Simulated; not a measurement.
`[CH3][Al]([Cl])[BH]S` + HCl → `SBCl` + `[CH3][AlH][Cl]`  (cleavage of the B–Al bond)

Isolated molecules relaxed with PBE0-D4/def2-TZVP; ΔE leaves out vibrations. CCSD(T)/CBS is the MP2 limit (def2-TZVPP, def2-QZVPP) plus CCSD(T) − MP2 in def2-TZVPP, frozen cores. This one scheme is used for every species. DFT in def2-TZVPP. B3LYP here is the variant with VWN-RPA as its local correlation; programs differ in this. HSE06 is defined as in plane-wave codes. One conformer a species, not always the lowest.

`[CH3][Al]([Cl])[BH]S`:

```xyz
10

C     1.220    0.725    0.863
Al    0.611   -0.371   -0.628
Cl    2.098   -1.281   -1.821
B    -1.432   -0.732   -1.054
S    -2.690   -0.230    0.078
H     2.253    1.052    0.727
H     0.596    1.612    1.008
H     1.183    0.153    1.797
H    -1.887   -1.274   -2.018
H    -1.953    0.345    1.048
```

HCl:

```xyz
2

Cl    0.368    0.214    0.477
H    -0.368   -0.214   -0.477
```

`SBCl`:

Cartesian coordinates in Å:
```
S 0.413 -0.653 1.097
B -0.176 0.379 -0.227
Cl -0.713 1.996 0.150
H 0.688 -1.722 0.332
H -0.213 0.000 -1.353
```

`[CH3][AlH][Cl]`:

Z-matrix (Å, degrees):
```
C
Al 1 1.938
H 1 1.091 2 112.6
H 1 1.095 2 110.5 3 121.1
H 1 1.095 2 110.6 3 -121.2
Cl 2 2.105 1 119.4 3 0.3
H 2 1.579 1 124.6 3 -179.6
```

```csv
level,ΔE (kJ/mol),difference from CCSD(T)/CBS
LDA (SPW92),-98.2,-1.5
PBE-D4,-94.5,2.2
BLYP-D4,-99.6,-2.9
r2SCAN-D4,-102.9,-6.2
B97M-V,-115.5,-18.8
PBE0-D4,-96.6,0.1
B3LYP-D4,-100.8,-4.1
r2SCANh-D4,-103.1,-6.4
r2SCAN0-D4,-103.4,-6.7
HSE06-D4,-96.6,0.1
BHLYP-D4,-103.7,-7.0
CAM-B3LYP-D4,-103.5,-6.8
ωB97X-V,-102.1,-5.4
ωB97M-V,-104.0,-7.3
B2PLYP,-105.4,-8.7
PBE-QIDH,-102.9,-6.2
PBE,-97.4,-0.7
revPBE,-97.8,-1.1
BLYP,-103.9,-7.2
r2SCAN,-104.2,-7.5
PBE0,-99.5,-2.8
r2SCANh,-104.5,-7.8
r2SCAN0,-104.9,-8.2
HSE06,-99.5,-2.8
CAM-B3LYP,-106.8,-10.1
LC-ωPBE,-101.6,-4.9
RPA@PBE/def2-TZVPP,-93.7,3.0
HF/def2-SVP,-120.6,-23.9
CCSD/def2-SVP,-110.9,-14.2
CCSD(T)/def2-SVP,-110.1,-13.4
HF/def2-TZVPP,-113.8,-17.1
MP2/def2-TZVPP,-106.1,-9.4
SCS-MP2/def2-TZVPP,-105.6,-8.9
CCSD/def2-TZVPP,-98.0,-1.3
CCSD(T)/def2-TZVPP,-96.6,0.1
HF/def2-QZVPP,-113.8,-17.1
MP2/def2-QZVPP,-106.2,-9.5
SCS-MP2/def2-QZVPP,-105.8,-9.1
MP2/CBS(def2),-106.3,-9.6
CCSD/CBS(def2),-98.1,-1.4
CCSD(T)/CBS,-96.7,0
```

Largest T1 diagnostic among the species: 0.013.

At CCSD(T), def2-SVP lies −13.4 kJ/mol from the extrapolated value and def2-TZVPP +0.1 kJ/mol. In def2-TZVPP, CCSD(T) changes the Hartree–Fock value by +17.2 kJ/mol (the triples alone add +1.4 kJ/mol) and MP2 changes it by +7.7 kJ/mol.

CCSD(T)/CBS has its own doubt, a few kJ/mol and more with outer-core shells, so smaller differences from it don't rank the levels.

Wall-clock times of runs on species here (2 to 10 atoms): CCSD(T)/def2-SVP single point (4 runs), 0.1 to 6.5 s each on 2 to 4 threads; PBE0-D4/def2-TZVPP single point (4 runs), 0.2 to 6.5 s each on 2 to 4 threads; r2SCAN-D4/def2-TZVPP single point (4 runs), 0.6 to 9 s each on 2 to 4 threads; wB97X-V/def2-TZVPP single point (4 runs), 0.6 to 15 s each on 2 to 4 threads; PBE0-D4/def2-TZVP relaxation (4 runs), 0.65 s to 3 min each on 2 to 4 threads; CCSD(T)/def2-QZVPP single point (2 runs), 0.95 s to 5.5 min each on 2 threads. The processor was Arm Neoverse N1 (where recorded). Some hosts were shared, and the program was a development build.
